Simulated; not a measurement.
The numbers below are computed, except where a source is named.
The curium ion Cm4+, 92 electrons, occupied as [Rn] 5f6 (the NIST ground configuration).

Code: a radial shooting solver on a logarithmic mesh with Libxc functionals. Model: Dirac Kohn-Sham, PBE, spin-unpolarised, spherical densities, point nucleus; open shells are shared between the two j in proportion to 2j + 1.

Energy parts (hartree):
| part | energy |
|---|---|
| total | -31363.5605 |
| kinetic | 39501.9239 |
| electron-nucleus | -81817.6339 |
| Hartree | 11469.3840 |
| exchange-correlation | -517.2345 |

Orbitals (lengths in bohr, moments of r in powers of bohr):
orbital     occ.  eigenvalue (hartree)      <r>  small-component weight
1s1/2          2             -4729.035  0.01278                1.41e-01
2s1/2          2             -899.0062  0.05281                3.36e-02
2p1/2          2             -867.7184  0.04253                3.37e-02
2p3/2          4             -693.3592  0.05334                2.79e-02
3s1/2          2             -231.2363   0.1378                1.16e-02
3p1/2          2             -217.0874   0.1292                1.15e-02
3p3/2          4             -176.4566   0.1486                9.84e-03
3d3/2          4             -154.5840   0.1278                9.74e-03
3d5/2          6             -146.5566   0.1334                9.33e-03
4s1/2          2             -61.59107   0.2984                4.28e-03
4p1/2          2             -55.15035   0.2961                4.17e-03
4p3/2          4             -44.32880   0.3337                3.52e-03
4d3/2          4             -34.24122   0.3287                3.30e-03
4d5/2          6             -32.28321   0.3397                3.15e-03
4f5/2          6             -19.00305   0.3250                2.81e-03
4f7/2          8             -18.47431   0.3303                2.75e-03
5s1/2          2             -15.19078   0.6133                1.43e-03
5p1/2          2             -12.61266   0.6347                1.33e-03
5p3/2          4              -9.91355   0.7139                1.10e-03
5d3/2          4              -6.15840   0.7873                8.98e-04
5d5/2          6              -5.75385   0.8144                8.47e-04
6s1/2          2              -3.47087    1.324                3.67e-04
6p1/2          2              -2.68443    1.455                3.02e-04
6p3/2          4              -2.20352    1.663                2.33e-04
5f5/2    2.57143              -1.71485    1.137                4.54e-04
5f7/2    3.42857              -1.65859    1.162                4.36e-04

The highest occupied level is 5f7/2 at -45.133 eV. The density falls to 0.001 e/bohr^3 at r = 3.30 bohr.

Timing: the run behind this took 0.28 s (wall time) on one thread (processor not recorded).
